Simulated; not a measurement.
The structure below was handed to an optimiser as a first guess. F2H2OSi2, drawn as O[Si][SiH](F)F.

```xyz
7

O      2.1191    -0.6270    -0.4523
F     -2.1925    -0.2027     1.2417
F     -0.7188     1.7523    -0.0195
Si    -0.9920     0.0923     0.0950
Si     0.8959    -0.9306     0.7123
H      2.3116     0.3405    -0.3650
H     -1.4234    -0.4247    -1.2122
```
Charge 0, spin multiplicity 1.

Level of theory: PBE0/def2-TZVP, restricted.

After 19 energy evaluations the energy has fallen by 27.4 kcal/mol and the intended bonds are there. The end point (C1): minimum.

Final geometry:
Bond lengths (Å): O1–Si5 1.650, O1–H6 0.964, F2–Si4 1.601, F3–Si4 1.616, Si4–Si5 2.468, Si4–H7 1.489; angles (°): Si5–O1–H6 120.2, F2–Si4–F3 106.0, F2–Si4–Si5 111.5, F2–Si4–H7 106.1, F3–Si4–Si5 103.8, F3–Si4–H7 105.7, Si5–Si4–H7 122.5, O1–Si5–Si4 93.4.

Another start of this set ends 25.3 kcal/mol lower at this level (F[Si]1(F)O[SiH2]1; Cs). Bonds are judged by distance (1.2 times the sum of covalent radii, 1.32 for bridging hydrogen, 1.5 where pieces are held stiffly; atoms across a flat four-ring of two O, N, S or halogen bridges, and doubly bridged s-block atoms, are not joined).
